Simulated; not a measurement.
Isolated molecules relaxed with PBE0-D4/def2-TZVP; ΔE leaves out vibrations. CCSD(T)/CBS adds triple-zeta CCSD(T) − MP2 to the extrapolated MP2 energy (def2 sets, frozen cores). This one scheme is used for every species. DFT in def2-TZVPP. One conformer a species, not always the lowest.

Reaction (cleavage of the B–B bond): `BB(F)OC` + NH₃ → `BN` + `COBF`

Q: Is it downhill or uphill in electronic energy at CCSD(T)/CBS, and by how much? (Estimate.)

A: The calculation gave: Downhill: ΔE = -41.7 kcal/mol.

Q: What do these levels give: revPBE, r2SCAN0, LC-ωPBE, MP2/def2-SVP, CCSD/def2-SVP, CCSD(T)/def2-SVP? (An estimate is asked.)

A: The calculation gave: revPBE -41.6, r2SCAN0 -42.9, LC-ωPBE -42.2, MP2/def2-SVP -48.4, CCSD/def2-SVP -46.7, CCSD(T)/def2-SVP -47.1 kcal/mol.

Largest T1 diagnostic among the species: 0.013.

At CCSD(T), def2-SVP lies −5.5 kcal/mol from the extrapolated value and def2-TZVPP −0.4 kcal/mol. Leaving LDA and LC-ωPBE aside and taking each functional with its dispersion term where it has one, the values, not all of them listed here, spread over 2.9 kcal/mol, from CAM-B3LYP-D4 to revPBE-D4. LDA lies −2.7 kcal/mol from PBE without D4. The D4 term adds +0.8 kcal/mol with B3LYP and +0.5 kcal/mol with PBE0; it sums over pairs of atoms, weighted by their polarisabilities, and B3LYP, whose exchange is more repulsive, gets the larger term.

B3LYP here is the variant with VWN-RPA as its local correlation; programs differ in this.

Wall times of runs on species here (4 to 10 atoms): revPBE-D4/def2-TZVPP single point (4 runs), 0.55 to 2.9 s each; B3LYP-D4/def2-TZVPP single point (4 runs), 0.8 to 5.5 s each; CAM-B3LYP-D4/def2-TZVPP single point (4 runs), 0.56 to 4 s each; PBE0-D4/def2-TZVP vibrational analysis (4 runs), 7.5 s to 2.7 min each. They ran on 2 threads of AMD EPYC 7R13 or Arm Neoverse V1 (where recorded). Some hosts were shared, and the program was a development build.
